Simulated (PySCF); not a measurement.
Compound: In(SMe2)H3, C₂H₉InS.
Bonds: In1–S2, S2–C3, S2–C4. Hydrogens: H11, H12, H13 on In1; H5, H6, H7 on C3; H8, H9, H10 on C4.

Computed by this run: PBE0-D3(BJ)/def2-SVP geometry optimisation, gas phase, def2 core potentials past Kr (PySCF 2.14.0); density fitting, grid level 1; the optimiser is geomeTRIC in internal coordinates, started from a GFN2-xTB structure with every atom displaced at random (about 0.03 Å).

Step 0: E = -18217.3452 eV
```
atom  x, y, z in Å  |  force x, y, z in eV/Å
In1     0.4989    0.6171   -1.8950   -1.767   1.094  -0.395
S2      0.4320    0.6684    0.7513    2.280   0.327  -0.141
C3      0.9217   -1.0484    0.9085    3.092   0.447   0.371
C4     -1.2453    0.4691    0.8931   -4.136  -0.238   1.951
H5      0.5160   -1.6725    0.1246   -0.401  -0.366  -0.353
H6      0.6923   -1.3801    1.9169   -0.284  -0.363   0.319
H7      2.0934   -1.0553    0.8268   -2.036  -0.032   0.033
H8     -1.6535   -0.1980    0.1103    0.031   0.009   0.230
H9     -1.5772    0.0916    1.9519    0.710   0.357  -1.699
H10    -1.8016    1.4380    0.8050    0.640  -0.382  -0.171
H11     2.0745    0.6410   -2.1894    1.945  -0.080  -0.296
H12    -0.4137    2.1251   -2.1462    0.162  -0.226   0.072
H13    -0.5068   -0.7480   -2.0357   -0.237  -0.546   0.078
```

Problem. Estimate the geometry and energy of step 1. (The exact step hangs on the optimiser's Hessian estimate; all steps are aligned on step 0, rigid shifts and turns removed.)

Solution. E = -18217.8879 eV, largest force 1.084 eV/Å
```
atom  x, y, z in Å  |  force x, y, z in eV/Å
In1     0.5001    0.6820   -1.9887   -0.004   0.159  -0.216
S2      0.4270    0.6451    0.7385    0.529  -0.071  -0.086
C3      0.9709   -1.0683    0.9398    0.080   0.062   0.195
C4     -1.3262    0.4693    0.9397   -1.052  -0.041   0.257
H5      0.5304   -1.7157    0.1692   -0.096  -0.021   0.056
H6      0.7421   -1.4159    1.9577   -0.130  -0.050  -0.060
H7      2.0612   -1.0743    0.8285    0.099   0.071  -0.092
H8     -1.7811   -0.2033    0.1961    0.167  -0.031  -0.056
H9     -1.5903    0.1193    1.9496    0.197  -0.095   0.024
H10    -1.8046    1.4540    0.8320    0.222   0.079  -0.137
H11     2.2362    0.6728   -2.2652   -0.281  -0.062   0.078
H12    -0.4366    2.1440   -2.1805    0.094   0.038  -0.004
H13    -0.4986   -0.7611   -2.0947    0.175  -0.038   0.040
```

The energy changes by -0.5427 eV. The first-order estimate −F·Δx gives -1.0738 eV and the mean of the old and new forces, exact on a quadratic surface, -0.5556 eV. The step makes an angle of 63° with the force vector and moves no atom by more than 0.181 Å.

What follows is the cost of the whole optimisation. Time: 53 s of wall time; peak memory 0.48 GiB. Hardware: Arm Neoverse V1, one thread, on a shared host.
